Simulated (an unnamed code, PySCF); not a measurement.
Gas-phase reaction R1 + R2 → P1, each structure at its B3LYP-D3(BJ)/def2-TZVP stationary point, reached from a drawn start (curvature not checked).
R1: SiCl4 (SMILES Cl[Si](Cl)(Cl)Cl), charge 0, multiplicity 1.
P1, Cl4H3NSi (SMILES Cl[Si](Cl)(Cl)Cl.N) (charge 0, multiplicity 1):
```xyz
9

Si     0.000     0.000    -1.584
N      0.000     0.000     1.763
H      0.412     0.850     2.131
H     -0.941    -0.068     2.133
H      0.530    -0.781     2.132
Cl     0.000     0.000    -3.629
Cl     1.936     0.146    -0.982
Cl    -1.095     1.604    -0.982
Cl    -0.842    -1.750    -0.982
```
R2: NH3 (SMILES N), charge 0, multiplicity 1.

P less R. No zero-point or thermal terms. One arrangement of each flexible species, with no search for the lowest. No counterpoise correction.

Codes used: the unnamed code with Gaussian orbitals; PySCF for the D3/D4 terms. All values are computed, each at the level named.

### Question
One of these levels gives -0.75 kcal/mol for the reaction energy. Which one is it?
A) PBE0/def2-TZVPPD
B) HF/aug-cc-pV(T+d)Z
C) r2SCAN-D4/def2-TZVPPD
D) r2SCAN/def2-TZVPPD

### Answer
A, PBE0/def2-TZVPPD. The others give 1.04 (HF/aug-cc-pV(T+d)Z), -1.81 (r2SCAN/def2-TZVPPD), -2.47 (r2SCAN-D4/def2-TZVPPD)
